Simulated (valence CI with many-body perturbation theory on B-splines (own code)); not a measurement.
**Sensitivity of CI+MBPT for No31+**

Calculated by configuration interaction combined with many-body perturbation theory (CI+MBPT): three valence electrons over a frozen Dirac-Fock core [Xe] 4f14, radial functions for each j: 6 s, 6 p, 5 d, 5 f, 1 g, with the one-electron correlation potential Σ1, the two-electron term Σ2, the three-electron term Σ3, Breit, model QED; selected CI, second order for the rest, scaled by the run's own slope (own B-spline code, finite nucleus).

The last digits are not significant, and no measured levels were compared; by estimate large intervals hold to a few tenths of a per cent, small ones and those within an open d or f shell to about a per cent. Only levels of the ground parity were solved; by the run's estimate the other parity begins above the list, which can be wrong where configurations are misplaced.

The reference run has the lowest level (5d3/2^3) J=3/2 and an ionisation energy of 971.537 eV. Its largest variational space holds 2301 state functions.

Levels are named by their leading jj configuration (3d3/2^4 stands for four electrons in 3d with j = 3/2), which in mixed levels can hold well under half, so a name can repeat and another be missing. Letters in brackets count levels of one name in rising energy.

Changed runs:
A. highest l with Σ1, explicit Σ2 and valence Breit (higher l get mean screening factors) 3 → 2
B. shift of the energy in Σ1 (hartree) 0 → -19.267
C. logarithmic knot step 0.27 → 0.33
D. factor on the speed of light 1 → 1.1 (bad on purpose)

Excitation energies of the reference run in cm⁻¹, and shifts in cm⁻¹:

```tsv
Level	Reference	A	B	C	D
(5d3/2^2 5d5/2) J=5/2 [a]	158868	-102	-21214	-3.0	-31549
(5d3/2^2 5d5/2) J=3/2	170870	-33	-20921	-3.1	-31106
(5d3/2^2 5d5/2) J=7/2	182438	+22	-21495	-2.7	-31998
(5d3/2^2 5d5/2) J=1/2	182901	+41	-21085	-3.0	-31341
(5d3/2^2 5d5/2) J=9/2	182919	+10	-21148	-2.7	-31437
(5d3/2^2 5d5/2) J=5/2 [b]	232980	+388	-21946	-2.2	-32797
(5d3/2 5d5/2^2) J=7/2 [a]	337894	-15	-42220	-5.3	-62784
(5d3/2 5d5/2^2) J=9/2	349382	+12	-42581	-5.3	-63330
(5d3/2 5d5/2^2) J=3/2 [a]	357893	+196	-42344	-5.0	-63058
(5d3/2 5d5/2^2) J=1/2	364316	+183	-42448	-5.2	-63098
(5d3/2 5d5/2^2) J=5/2 [a]	366008	+148	-41900	-5.3	-62357
(5d3/2 5d5/2^2) J=11/2	370545	+138	-42498	-5.1	-63175
Ionisation energy (eV)	971.537	-0.044	-4.061	-0.007	-1.494
```

Cost: 5 timed runs behind this took 20 to 29 s of wall time each (median 26 s), on one thread of AMD EPYC 9R45 (Zen 5). The hosts were shared with other jobs.
